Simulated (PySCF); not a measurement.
PySCF was given this input:
```python
from pyscf import gto, scf, dft

mol = gto.M(
    atom='''
Cl    2.075346    0.354900    0.018240
C     0.583097   -0.366983   -0.001026
C    -0.583097    0.366983    0.001026
Cl   -2.075346   -0.354900   -0.018240
H     0.558084   -1.455093   -0.015529
H    -0.558084    1.455093    0.015529
''',
    basis='3-21g',
    charge=1,
    spin=1,
    verbose=4,
)

mf = dft.UKS(mol)
mf.xc = 'pbe0'
mf = mf.density_fit(auxbasis='def2-universal-jkfit')
mf.kernel()
mf.analyze()
```

Q: What does this run give for the <S^2>, number of basis functions, total energy, nuclear repulsion energy, HOMO energy?

A: 
```json
{
 "<S^2>": "0.751",
 "number_of_basis_functions": "48",
 "total_energy": "-992.1516 Eh",
 "nuclear_repulsion_energy": "178.7439 Eh",
 "HOMO energy": "-14.44 eV"
}
```

These values belong to the state on which the SCF converged, which isn't shown to be the lowest.
